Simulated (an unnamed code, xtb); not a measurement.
**C2H8OSi3: which of two isomers lies lower**

Structure I: `C#C[SiH2][SiH2]O[SiH3]`, a singlet. Structure II: `C#C[SiH2]O[SiH2][SiH3]`, a singlet. Both are isolated molecules in the gas phase, relaxed with B3LYP/def2-SVP, each in the lowest conformer that the search found.

Runs give these differences E(II) − E(I): GFN2-xTB +7.8 kJ/mol; HF/STO-3G −9.5 kJ/mol (at GFN2-xTB geometries); r2SCAN-D4/def2-SVP −16.0 kJ/mol (at GFN2-xTB geometries).

Problem. Which of the two would you expect CCSD(T)/def2-SVP + ΔMP2/def2-TZVPP electronic energies to favour?

Solution. Structure II; the calculation gives E(II) − E(I) = −9.0 kJ/mol.

Level by level:

```csv
level,geometry,E(II) − E(I) (kJ/mol),departure from the last row (kJ/mol),"job, with rough time for the two"
GFN2-xTB,GFN2-xTB,+7.8,+16.8,optimisation
HF/STO-3G,GFN2-xTB,−9.5,−0.5,"single point, 0.36 s"
r2SCAN-D4/def2-SVP,GFN2-xTB,−16.0,−7.0,"single point, 3.5 s"
B3LYP/def2-SVP,B3LYP/def2-SVP,−8.2,+0.8,"optimisation, 84 s"
HF/def2-SVP,B3LYP/def2-SVP,−7.7,+1.3,part of the CCSD(T) run
MP2/def2-SVP,B3LYP/def2-SVP,−8.9,+0.2,part of the CCSD(T) run
CCSD(T)/def2-SVP,B3LYP/def2-SVP,−9.6,−0.5,single point
CCSD(T)/def2-SVP + ΔMP2/def2-TZVPP,B3LYP/def2-SVP,−9.0,,"single point, 44 s"
```

As drawn, both hold the same kinds of bond in the same numbers.

GFN2-xTB puts the two in the other order. The largest departure from CCSD(T)/def2-SVP + ΔMP2/def2-TZVPP is that of GFN2-xTB, 16.8 kJ/mol. A small imaginary or near-zero mode remains, so no thermal terms are given. The last row adds to CCSD(T) the change of the MP2 difference between the two basis sets, here +0.5 kJ/mol.

The correlated steps freeze 18 core orbitals. Programs: unnamed code, xtb 6.7.1; the last row on 4 threads of Arm Neoverse V1 on a shared host.
